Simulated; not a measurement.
Cf86+, configuration [Ne] 3s2. Method: scalar-relativistic Kohn-Sham, BLYP, spin-polarised, spherical densities, finite nucleus; Fermi nuclear charge, rms radius 5.84 fm (estimated from 0.836 A^(1/3) + 0.57 fm); computed with a radial shooting solver on a logarithmic mesh with Libxc functionals.

Radial electron density D(r) = 4 pi r^2 rho(r):

```
   r/bohr * D(r) (the largest magnitude, 164, reaches the edge; | marks zero)
0.0005131 |   *
0.0005693 |    *
0.0006368 |     *
0.0007065 |      *
 0.000784 |       *
0.0008769 |        *
 0.000973 |         *
  0.00108 |          *
 0.001198 |            *
  0.00134 |              *
 0.001487 |               *
  0.00165 |                 *
 0.001845 |                    *
 0.002048 |                      *
 0.002272 |                        *
 0.002541 |                           *
  0.00282 |                              *
 0.003129 |                                *
 0.003472 |                                   *
 0.003883 |                                      *
 0.004309 |                                        *
 0.004781 |                                          *
 0.005348 |                                            *
 0.005934 |                                              *
 0.006584 |                                              *
 0.007364 |                                               *
 0.008171 |                                              *
 0.009067 |                                             *
  0.01006 |                                            *
  0.01125 |                                          *
  0.01249 |                                        *
  0.01385 |                                      *
   0.0155 |                                     *
   0.0172 |                                    *
  0.01908 |                                     *
  0.02134 |                                       *
  0.02368 |                                          *
  0.02628 |                                             *
  0.02916 |                                                 *
  0.03261 |                                                    *
  0.03618 |                                                      *
  0.04015 |                                                      *
  0.04491 |                                                   *
  0.04983 |                                              *
  0.05529 |                                        *
  0.06185 |                                *
  0.06862 |                         *
  0.07614 |                  *
  0.08449 |              *
   0.0945 |           *
   0.1049 |         *
   0.1164 |        *
   0.1301 |      *
   0.1444 |     *
   0.1602 |   *
   0.1792 |  *
   0.1989 |*
   0.2207 |*
   0.2448 *
   0.2739 *
   0.3039 *
   0.3372 *
   0.3771 *
   0.4185 *
```

D(r) has 2 maxima, at r = 0.00725, 0.0380 bohr, and minima at 0.0172 bohr, inside which lie 1.94 electrons.

The calculation behind this needed 0.1 s (wall time) on one thread (processor not recorded).
